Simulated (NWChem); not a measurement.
```csv
,SMILES,formula,geometry optimised at
A,CC(=O)C(F)F,C3H4F2O,B3LYP/6-31G* (spherical d)
B,CO[SiH2]N,CH7NOSi,B3LYP/6-31G* (spherical d)
C,C[SiH](N)O,CH7NOSi,B3LYP/6-31G* (spherical d)
D,C(C=C=CN)#N,C4H4N2,B3LYP/6-31G* (spherical d)
```

**Question.** Rank by dipole moment, lowest first, as NWChem gives it at PBE0/def2-SVP. Flexible species stand in one conformer each, which need not be the lowest.

**Answer.** B (0.55 D), A (1.08 D), C (2.30 D), D (4.75 D)
